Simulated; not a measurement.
**Question.** Predict a relaxed structure of Cu(CNMe)Cl (C2H3ClCuN), charge 0, singlet, at r2SCAN-D4/def2-SVP.

**Answer.** 
Cartesian coordinates in Å:
```
Cu 0.292 1.627 2.081
C 0.096 0.534 0.683
N -0.034 -0.185 -0.238
C -0.188 -1.047 -1.339
H 0.791 -1.448 -1.645
H -0.630 -0.501 -2.187
H -0.849 -1.886 -1.072
Cl 0.522 2.907 3.717
```
Point group C3v (tolerance 0.1 Å). The metal has 2 neighbours: C 1.79 Å, Cl 2.09 Å. This is one stationary point.

The r2SCAN-D4/def2-SVP relaxation behind this (8 atoms in its input) needed 15 s of wall time on 4 threads of Arm Neoverse V1. The host was shared with other jobs. The program was a development build.
